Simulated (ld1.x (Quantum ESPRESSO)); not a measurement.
Pseudopotential generation for At: TM, PBE, scalar-relativistic.

astatine, norm-conserving Troullier–Martins (Kleinman–Bylander form), made with ld1.x (Quantum ESPRESSO) 7.5 (PBE, scalar-relativistic). Core [Xe] 4f14, reference 5d10 6s2 6p4 (charge +1). Waves: 6p (bound): rc 2.20 bohr; 5d (bound): rc 1.55 bohr; 6s (bound): rc 1.70 bohr. Local part: the s channel. Core correction: none.

All-electron outer shells of the reference configuration (PBE, scalar-relativistic, ld1.x):

| shell | level (eV) | outermost node (bohr) | outermost maximum (bohr) |
| --- | --- | --- | --- |
| 5p | -125.83 | 0.46 | 0.82 |
| 5d | -48.58 | 0.49 | 0.97 |
| 6s | -27.87 | 0.93 | 1.70 |
| 6p | -14.47 | 1.07 | 2.13 |

**Question.** Does the generator finish with these settings?

**Answer.** Yes, a potential is produced and its reference levels are reproduced.

**Question.** Estimate the cutoffs (Ry, on a coarse ladder) from which the occupation-weighted sum of valence levels, in a spherical-Bessel basis at the reference potential, stays within 10 and 1 mRy of its value at 400 Ry.

**Answer.** 70 Ry and 110 Ry.

**Question.** Does the potential have ghost states?

**Answer.** No extra level below or beside the all-electron valence levels (p, d, s, f tested).

**Question.** Which valence shell sets the plane-wave cutoff?

**Answer.** 5d: its level needs 70 Ry to come within 1 mRy, against 50 Ry for 6s.

**Question.** Tests: 5d10 6s2 6p5; 5d10 6s2 6p3; 5d10 6s2 6p2; 5d10 6s2 6p4.5; 5d10 6s2 6p5.3; 5d9 6s2 6p6; 5d10 6s1 6p5. Which has the largest error in its energy relative to the reference configuration, and how large is it?

**Answer.** 5d9 6s2 6p6, with -321 meV (all-electron minus pseudo) on +24.26 eV.

Timing: the run behind this took 1.9 s of wall time on one thread (processor not recorded).
